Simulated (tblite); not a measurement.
Species: C₇H₉NOSi.
Numbering: `[CH:1]#[C:2][CH2:3][Si@@H:4]1[CH2:5][C@@H:6]([C:7]#[N:8])[CH2:9][O:10]1` (hydrogens: H11 on C1; H12, H13 on C3; H14 on Si4; H15, H16 on C5; H17 on C6; H18, H19 on C9)

The geometry is computed with GFN2-xTB (gas phase).

Problem. List the bond lengths, angles and torsions at this level.

Solution. 
```
   bond  length (pm)   order
  C1≡C2        119.7  triple
  C2–C3        144.3  single
 C3–Si4        190.6  single
 Si4–C5        190.7  single
  C5–C6        153.4  single
  C6–C7        144.2  single
  C7≡N8        114.3  triple
  C6–C9        154.3  single
 C9–O10        140.0  single
Si4–O10        163.8  single
 C1–H11        104.9  single
 C3–H12        109.0  single
 C3–H13        109.0  single
Si4–H14        146.2  single
 C5–H15        109.0  single
 C5–H16        108.7  single
 C6–H17        109.5  single
 C9–H18        109.6  single
 C9–H19        109.4  single
```

Orders are formal, as drawn. A selection of angles:
```
     angle  degrees
  C1–C2–C3    178.2
 C2–C3–Si4    112.0
 C3–Si4–C5    114.8
C3–Si4–O10    110.1
C5–Si4–O10     94.7
 Si4–C5–C6    100.7
  C5–C6–C7    109.4
  C5–C6–C9    107.3
  C7–C6–C9    108.9
  C6–C7–N8    179.2
 C6–C9–O10    109.9
Si4–O10–C9    115.3
```

Dihedral angles: C2–C3–Si4–C5 42° (synclinal); C3–Si4–C5–C6 -138° (anticlinal); Si4–C5–C6–C7 -84° (synclinal); C5–C6–C9–O10 -34° (synclinal); C6–C9–O10–Si4 16° (synperiplanar); C3–Si4–O10–C9 123° (anticlinal).

The C–C distances run from 1.197 Å (C1≡C2, drawn triple) to 1.543 Å (C6–C9, drawn single), a spread of 0.346 Å. O10 (silyl ether oxygen) is bent (angle 115.3°). Of the pairs four or more bonds apart, C2···H15 is among the closest relative to their van der Waals radii: 3.02 Å, 104 % of the sum of Bondi's values. The 5-membered ring Si4–C5–C6–C9–O10 has internal angles of 94.7° to 115.3°; it is puckered, 0.16 Å rms from its mean plane, widest ring torsion 34°. Si4 (oxygen-bound silicon) has angles from 94.7° to 114.8°.

Point group: C1 (no symmetry element, even within 0.4 Å). Its GFN2-xTB frequencies are all real (lowest 34 cm⁻¹). The numbers are those of one conformer. 3 starts were optimised and ended at 0.00, 0.53 and 0.80 kcal/mol (GFN2-xTB); the lowest of these is shown.

Time: 3.2 s. Hardware: one thread, Intel Xeon at 2.50 GHz (x86_64), shared host with 64 logical CPUs at a one-minute load of 63. These figures are those of the optimisation.
